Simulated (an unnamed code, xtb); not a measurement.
System: sum formula BNH2 (charge 0, singlet). SMILES: B=N

Atoms: B1, N2, H3, H4. Bonds: B1-N2, B1-H3, N2-H4.

Optimised bond lengths (Å) and angles (degrees) at several levels: GFN-FF with xtb; GFN1-xTB with xtb; HF/def2-TZVP with the unnamed code; SVWN5/def2-TZVP with the unnamed code; B3LYP-D3(BJ)/def2-TZVP with the unnamed code; PBE0/def2-TZVP with the unnamed code; MP2/def2-TZVP with the unnamed code.

```
coordinate  GFN-FF  GFN1-xTB  HF/def2-TZVP  SVWN5/def2-TZVP  B3LYP-D3(BJ)/def2-TZVP  PBE0/def2-TZVP  MP2/def2-TZVP
----------  ------  --------  ------------  ---------------  ----------------------  --------------  -------------
B1-N2        1.291     1.237         1.219            1.236                   1.233           1.233          1.243
B1-H3        1.186     1.146         1.165            1.181                     ___           1.172          1.169
N2-H4        0.996     0.990         0.978            1.003                     ___           0.991          0.994
N2-B1-H3     180.0     180.0         180.0            180.0                   180.0           180.0          180.0
B1-N2-H4     180.0     180.0         180.0            180.0                   180.0           180.0          180.0
```

**Question.** What belongs in the gaps?

**Answer.** 
- B1-H3, B3LYP-D3(BJ)/def2-TZVP: 1.167
- N2-H4, B3LYP-D3(BJ)/def2-TZVP: 0.992
